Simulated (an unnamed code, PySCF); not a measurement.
Reaction (SMILES): C[SiH](Cl)N[SiH3] -> [CH2][Si@H](Cl)N[SiH3] + H atom (the C-H bond at the site shown breaks; other sites are not compared here)
Each molecule is optimised on its own at B3LYP-D3(BJ)/def2-TZVP (unnamed code), one conformer each, not searched for the lowest. Frequencies are from the unnamed code or PySCF.

Quantity: bond dissociation energy (0 K, with B3LYP-D3(BJ) harmonic zero-point energies), in eV. Cores are frozen in the correlated levels unless marked. Open shells are spin-unrestricted. No spin-orbit coupling. Non-relativistic. Basis-set limits of correlation are two-point, X^-3; Hartree-Fock from the larger set.

```tsv
level	program	bond dissociation energy (eV)	minus last row
HF/6-31G	unnamed code	3.21	-1.14
r2SCAN-D4/def2-TZVPD	unnamed code + dftd4	4.13	-0.22
B3LYP-D4/def2-TZVPD	unnamed code + dftd4	4.26	-0.09
B3LYP/def2-TZVPD	unnamed code	4.23	-0.12
r2SCAN0-D4/def2-TZVPD	unnamed code + dftd4	4.13	-0.22
RI-MP2/CBS(cc-pV(T+d)Z,cc-pV(Q+d)Z)	unnamed code	4.37	0.02
CCSD(T)/CBS(cc-pV(T+d)Z,cc-pV(Q+d)Z)	unnamed code	4.35	0.00
```
